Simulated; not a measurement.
**Nudged elastic band run: BrClH$_{4}$Sn**

The input (input.yaml):

```yaml
crystal:
  periodic: [false, false, false]
  atoms:
    - { symbol: Sn, position_ang: [0.279091, 0.0, -0.136604] }
    - { symbol: Cl, position_ang: [0.177591, 0.0, 2.245393] }
    - { symbol: H, position_ang: [1.950388, 0.0, -0.481015] }
    - { symbol: H, position_ang: [-0.50493, 1.430228, -0.62715] }
    - { symbol: H, position_ang: [-0.50493, -1.430228, -0.62715] }
    - { symbol: Br, position_ang: [-3.504589, 0.0, 1.641964] }
    - { symbol: H, position_ang: [-2.17322, 0.0, 2.182463] }
basis:
  gaussian: { orbitals: def2-SVP }
hamiltonian:
  xc: pbe0
neb:
  order_check: false
  images: 8
  f_tol: 0.05
  max_iterations: 60
  climbing: false
  final_atoms:
    - { symbol: Sn, position_ang: [-0.44452622, 7.0e-08, -0.5936751] }
    - { symbol: Cl, position_ang: [0.00752556, -2.22e-06, 3.61916408] }
    - { symbol: H, position_ang: [0.84572838, 1.95e-06, 0.51758896] }
    - { symbol: H, position_ang: [-0.54400466, 1.42215314, -1.53063255] }
    - { symbol: H, position_ang: [-0.54400492, -1.42215386, -1.53062974] }
    - { symbol: Br, position_ang: [-2.5335866, 1.06e-06, 0.82139088] }
    - { symbol: H, position_ang: [-1.06773054, -1.3e-07, 2.89469447] }
  initial_path:
    images:
      - { positions_ang: [[0.279091, 0.0, -0.136604], [0.177591, 0.0, 2.245393], [1.950388, 0.0, -0.481015], [-0.50493, 1.430228, -0.62715], [-0.50493, -1.430228, -0.62715], [-3.504589, 0.0, 1.641964], [-2.17322, 0.0, 2.182463]] }
      - { positions_ang: [[0.2198896, 0.0, -0.10331104], [0.12782921, 0.0, 2.36254637], [1.88707951, 0.0, -0.49211504], [-0.56922058, 1.42791067, -0.61746732], [-0.56922058, -1.42791067, -0.61746732], [-3.33663055, 0.0, 1.46945117], [-2.04032561, 0.0, 2.19626417]] }
      - { positions_ang: [[0.1606882, 0.0, -0.07001808], [0.07806742, 0.0, 2.47969974], [1.82377101, 0.0, -0.50321508], [-0.63351116, 1.42559333, -0.60778464], [-0.63351116, -1.42559333, -0.60778464], [-3.16867211, 0.0, 1.29693834], [-1.90743121, 0.0, 2.21006534]] }
      - { positions_ang: [[0.1014868, 0.0, -0.03672512], [0.02830563, 0.0, 2.59685312], [1.76046252, 0.0, -0.51431511], [-0.69780174, 1.423276, -0.59810196], [-0.69780174, -1.423276, -0.59810196], [-3.00071366, 0.0, 1.12442551], [-1.77453682, 0.0, 2.22386651]] }
      - { positions_ang: [[0.0422854, 0.0, -0.00343215], [-0.02145616, 0.0, 2.71400649], [1.69715403, 0.0, -0.52541515], [-0.76209231, 1.42095867, -0.58841927], [-0.76209231, -1.42095867, -0.58841927], [-2.83275522, 0.0, 0.95191269], [-1.64164243, 0.0, 2.23766768]] }
      - { positions_ang: [[-0.03811651, 1.0e-08, -0.05421783], [-0.04035232, -2.5e-07, 2.86664772], [1.57441407, 2.2e-07, -0.41445916], [-0.76643394, 1.42006146, -0.68880622], [-0.76643397, -1.42006154, -0.68880591], [-2.72486606, 1.2e-07, 0.8607379], [-1.51881027, -1.0e-08, 2.31680451]] }
      - { positions_ang: [[-0.13971894, 2.0e-08, -0.18908215], [-0.02838285, -7.4e-07, 3.05477681], [1.39224265, 6.5e-07, -0.18144713], [-0.71082662, 1.42058438, -0.89926281], [-0.71082671, -1.42058462, -0.89926187], [-2.6770462, 3.5e-07, 0.85090114], [-1.40604033, -4.0e-08, 2.461277]] }
      - { positions_ang: [[-0.24132136, 4.0e-08, -0.32394646], [-0.01641338, -1.23e-06, 3.2429059], [1.21007122, 1.08e-06, 0.0515649], [-0.6552193, 1.4211073, -1.10971939], [-0.65521945, -1.4211077, -1.10971783], [-2.62922633, 5.9e-07, 0.84106439], [-1.2932704, -7.0e-08, 2.60574949]] }
      - { positions_ang: [[-0.34292379, 6.0e-08, -0.45881078], [-0.00444391, -1.73e-06, 3.43103499], [1.0278998, 1.52e-06, 0.28457693], [-0.59961198, 1.42163022, -1.32017597], [-0.59961218, -1.42163078, -1.32017378], [-2.58140647, 8.2e-07, 0.83122764], [-1.18050047, -1.0e-07, 2.75022198]] }
      - { positions_ang: [[-0.44452622, 7.0e-08, -0.5936751], [0.00752556, -2.22e-06, 3.61916408], [0.84572838, 1.95e-06, 0.51758896], [-0.54400466, 1.42215314, -1.53063255], [-0.54400492, -1.42215386, -1.53062974], [-2.5335866, 1.06e-06, 0.82139088], [-1.06773054, -1.3e-07, 2.89469447]] }
```

Run as:

```bash
$ dft run input.yaml --threads 2 --pin off --max-ram 3072MiB --backend cpu --events-out ev --progress --plain --runs-dir out
```

Output, in part (warnings, iteration lines, the closing report on the highest movable image, with atoms numbered from 0):

```
NEB end point (image 0): max|allowed force component| = 2.535e-3 eV/Å (the criterion of neb.relax_end_points is 1.000e-2)
NEB end point (image 9): max|allowed force component| = 1.727e-2 eV/Å (the criterion of neb.relax_end_points is 1.000e-2)
NEB iter   1: max|band force component| = 4.642e0 eV/Å  barrier→ = 1.5816 eV  barrier← = 1.6560 eV  Δτ_max = 0.2000 Å  (260 SCF iters)
NEB iter   2: max|band force component| = 1.750e0 eV/Å  barrier→ = 1.3386 eV  barrier← = 1.4131 eV  Δτ_max = 0.2000 Å  (230 SCF iters)
NEB iter   3: max|band force component| = 1.726e0 eV/Å  barrier→ = 1.1000 eV  barrier← = 1.1745 eV  Δτ_max = 0.2000 Å  (231 SCF iters)
NEB iter   4: max|band force component| = 6.318e-1 eV/Å  barrier→ = 0.8432 eV  barrier← = 0.9176 eV  Δτ_max = 0.1661 Å  (220 SCF iters)
NEB iter   5: max|band force component| = 1.835e-1 eV/Å  barrier→ = 0.8142 eV  barrier← = 0.8887 eV  Δτ_max = 0.0381 Å  (227 SCF iters)
NEB iter   6: max|band force component| = 8.454e-2 eV/Å  barrier→ = 0.8152 eV  barrier← = 0.8897 eV  Δτ_max = 0.0164 Å  (213 SCF iters)
NEB iter   7: max|band force component| = 6.132e-2 eV/Å  barrier→ = 0.8156 eV  barrier← = 0.8900 eV  Δτ_max = 0.0067 Å  (201 SCF iters)
NEB iter   8: max|band force component| = 4.428e-2 eV/Å  barrier→ = 0.8151 eV  barrier← = 0.8895 eV  Δτ_max = 0.0000 Å  (388 SCF iters)
Total energy: -88440.74934055 eV, -3250.1375909723 hartree
Atom 0 at    -0.189395     0.000000    -0.123599 Å, force     0.042821     0.000000     0.033155 eV/Å
Atom 1 at     0.033142    -0.000001     2.553805 Å, force     0.019713    -0.000000    -0.142591 eV/Å
Atom 2 at     1.514183     0.000000     0.023257 Å, force     0.132799    -0.000000    -0.066560 eV/Å
Atom 3 at    -0.690521     1.462349    -0.851051 Å, force     0.006480    -0.022481     0.088166 eV/Å
Atom 4 at    -0.690521    -1.462349    -0.851049 Å, force     0.006480     0.022481     0.088166 eV/Å
Atom 5 at    -2.786022     0.000000     1.172904 Å, force    -0.096531     0.000000     0.073912 eV/Å
Atom 6 at    -1.471464     0.000000     2.273634 Å, force    -0.111762    -0.000000    -0.074247 eV/Å
Dipole moment:     0.330009    -0.000000    -0.395674 e Å
```

The forces met the threshold. No image climbed, so the highest image needn't sit at the top of the path. The orbitals stay closed-shell, which can raise the energy where a bond breaks towards radicals; this wasn't checked here.

Final band (atoms are numbered from 1 in the order of the input):

```csv
image,path coordinate (Å),energy (eV),Sn1–Cl2 (Å),Br6–H7 (Å),Sn1–Br6 (Å)
0,0.00,0.00,2.38,1.44,4.18
1,0.40,0.02,2.39,1.44,3.80
2,0.80,0.16,2.42,1.46,3.45
3,1.20,0.49,2.51,1.52,3.15
4,1.60,0.82,2.69,1.71,2.90
5,2.00,0.69,2.95,1.97,2.72
6,2.40,0.40,3.27,2.12,2.61
7,2.80,0.14,3.59,2.23,2.56
8,3.20,-0.03,3.89,2.35,2.53
9,3.60,-0.07,4.24,2.54,2.52
```

The run took 3.3 min on 2 threads of Arm Neoverse V1, on a shared host, peak memory 0.26 GiB.
